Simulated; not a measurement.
Values are calculated unless marked as measured or tabulated.
O, 8 electrons, occupied as [He] 2s2 2p4.

Level of theory: scalar-relativistic Kohn-Sham, r2SCAN, spin-unpolarised, spherical densities, finite nucleus; meta-GGA in the generalised Kohn-Sham scheme; Fermi nuclear charge, rms radius 2.6991 fm (a radial shooting solver on a logarithmic mesh with Libxc functionals).

Energy parts (eV):
part                     energy
total                 -2041.234
kinetic                2038.351
electron-nucleus      -4846.003
Hartree                 992.139
exchange-correlation   -225.722

Orbitals (lengths in bohr, moments of r in powers of bohr; <r^-3> diverges for s and p1/2; r(max) is where P^2 peaks; r(90%) holds 90 % of the orbital's charge):
\begin{tabular}{lrrrrrr}
orbital & occ. & eigenvalue (eV) & <r^-3> & r(90%) & <r> & r(max) \\ \hline
1s & 2 & -520.3580 & - & 0.356 & 0.1992 & 0.1291 \\
2s & 2 & -25.3235 & - & 1.83 & 1.138 & 0.8702 \\
2p & 4 & -9.2982 & 5.068 & 2.20 & 1.259 & 0.8265 \\
\end{tabular}

The highest occupied level is 2p at -9.298 eV. Summed over all electrons, <r^2> = 11.64 bohr^2, which gives a Langevin (diamagnetic) susceptibility term of -9.22 x 10^-6 cm^3/mol. The density falls to 0.001 e/bohr^3 at r = 3.26 bohr. The electron density at the nucleus is 321.3 e/bohr^3 (large components only). For comparison, the ionisation energy in NIST's Atomic Spectra Database is 13.618 eV (measured). In exact Kohn-Sham theory the highest level is minus the ionisation energy, but local and semilocal functionals leave it too shallow, through self-interaction and a potential that decays too fast; potentials with the right tail come closer.

Beside tabulated values, note that spin-unpolarised runs miss the spin-polarisation part of the exchange energy of open shells.

Run time: the calculation behind this took 0.06 s of wall time on one thread (processor not recorded).
